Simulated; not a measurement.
Harmonic frequencies (cm⁻¹) at PBE0-D4/def2-TZVP from the program: 172, 204, 297, 357, 501, 524, 715, 854, 962, 1002, 1064, 1147, 1310, 1400, 1470, 1490, 1562, 3043, 3111, 3122, 3140.

Task: Which molecule is it?
A. `C=C(F)BS`
B. `CC1SB1F`
C. `[BH2][GaH][CH3]`
D. `[OH][Al]([OH])[SiH3]`

Result: B.

Wall times of runs on species here: PBE0-D4/def2-TZVP vibrational analysis (4 runs), 1.7 to 3.2 min each. They ran on 2 threads of AMD EPYC 7R13 or Arm Neoverse V1. Shared hosts; development build.
